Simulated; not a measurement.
Reactions of `[F][SnH2][CH2]Cl`.

Computed with an electronic-structure code on PBE0-D4/def2-TZVP structures; ΔE is electronic, products minus reactants. CCSD(T)/CBS adds triple-zeta CCSD(T) − MP2 to the extrapolated MP2 energy (def2 sets, frozen cores). This one scheme is used for every species. Functionals use def2-TZVPP. B3LYP here is the variant with VWN-RPA as its local correlation; programs differ in this. def2 core potentials past Kr. For Ga, Ge, Sn outer-core shells are correlated without core-valence functions, which leaves a few kJ/mol of doubt a bond. Scalar relativity is left out up to krypton. One conformer a species, not always the lowest. Close contacts that the SMILES don't draw, and that count in the energies: Cl···B 2.10 Å in `[BH2][SnH2][CH2]Cl`.

```csv
reaction,B2PLYP (kcal/mol),PBE0-D4 (kcal/mol),B3LYP-D4 (kcal/mol),ωB97M-V (kcal/mol),CCSD(T)/CBS(def2) (kcal/mol)
`[F][SnH2][CH2]Cl` + `C#C[SiH2][GeH3]` → `C#[C][SnH2][F]` + `ClC[SiH2][GeH3]`,2.5,2.3,2.8,1.5,2.0
`[F][SnH2][CH2]Cl` + `OC(F)(F)F` → `[F][SnH2][O]C(F)(F)F` + `CCl`,-15.5,-13.5,-15.8,-14.9,-14.8
`[F][SnH2][CH2]Cl` + NH₃ → `[NH2][SnH2][F]` + `CCl`,-7.6,-6.2,-6.9,-6.7,-6.3
`[F][SnH2][CH2]Cl` + `C1CO1` → `ClCC1CO1` + `[F][SnH3]`,-0.1,-0.8,-0.2,-0.7,0.9
`[F][SnH2][CH2]Cl` + `CC(O)F` → `Cl[CH2][SnH3]` + `OC(F)CF`,36.7,34.4,35.8,35.1,37.6
`[F][SnH2][CH2]Cl` + `CF` → `F[CH2][SnH2][F]` + `CCl`,2.7,2.6,2.5,2.7,3.6
`[F][SnH2][CH2]Cl` + `[BH2][GaH][SiH3]` → `[BH2][SnH2][CH2]Cl` + `[F][GaH][SiH3]`,-11.7,-14.0,-11.0,-12.9,-11.9
`[F][SnH2][CH2]Cl` + `FC[SiH](F)S` → `[F][SnH2][SH]` + `FC[SiH](F)CCl`,-4.5,-4.5,-5.0,-4.7,-4.1
`[F][SnH2][CH2]Cl` + `OBC(F)[SiH3]` → `O[BH][SnH2][F]` + `FC([SiH3])CCl`,2.9,1.8,2.4,2.7,2.8
`[F][SnH2][CH2]Cl` + `N=C=O` → `O=C=[N][SnH2][F]` + `CCl`,-17.9,-16.2,-17.0,-16.8,-17.0
```

Largest T1 diagnostic: 0.018, for `N=C=O`.

Wall-clock times of runs on species here (4 to 11 atoms): PBE0-D4/def2-TZVPP single point (28 runs), 0.46 to 10 s each on 2 to 4 threads; CCSD(T)/def2-TZVPP single point (28 runs), 1.5 s to 3.8 min each on 2 to 4 threads, plus one NVIDIA H100 GPU for 3 of the runs. They ran on various AMD EPYC, Arm Neoverse and Intel Xeon processors (where recorded). Some hosts and some GPUs were shared, and the program was a development build.
